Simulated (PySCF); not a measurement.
Stepwise substitution at one centre (In N(CH3)2-I). Isolated molecules, 0 K electronic values unless said otherwise. One relaxed conformer stands for each flexible species; it need not be the lowest. Strings in code marks are SMILES.

The S1 excitation (TDA) from two functionals at the same geometries (PBE0-D3(BJ)/def2-SVP), both in PySCF: PBE-D3(BJ)/def2-TZVP and ωB97X-D3(BJ)/def2-TZVP. Excitations are Tamm–Dancoff values on a coarser integration grid. The basis has no diffuse functions, so Rydberg states are missing or too high.

```
species                                                                                                 ωB97X-D3(BJ)/def2-TZVP (eV)
------------------------------------------------------------------------------------------------------  ---------------------------
0 of 3 N(CH3)2 replaced by I                                                                                                   4.38
1 of 3 N(CH3)2 replaced by I (`C[N]([In]([N](C)C)[I])C` (C–N–In–I torsion -178°, I–In–N–C torsion 2°))                         4.01
2 of 3 N(CH3)2 replaced by I (`C[N](C)[In]([I])[I]` (C–N–In–I torsion 180°))                                                   3.87
3 of 3 N(CH3)2 replaced by I                                                                                                   4.26
```

**Question.** What does PBE-D3(BJ)/def2-TZVP give for each?

**Answer.** 
- 0 of 3 N(CH3)2 replaced by I: 2.94
- 1 of 3 N(CH3)2 replaced by I (`C[N]([In]([N](C)C)[I])C` (C–N–In–I torsion -178°, I–In–N–C torsion 2°)): 2.54
- 2 of 3 N(CH3)2 replaced by I (`C[N](C)[In]([I])[I]` (C–N–In–I torsion 180°)): 2.31
- 3 of 3 N(CH3)2 replaced by I: 3.00
Over these rows, drawn at random from the members with no instability flagged (it was tested for open shells, ions and some series alone), PBE minus ωB97X-D3(BJ): mean -1.43 eV, from -1.56 eV to -1.26 eV.
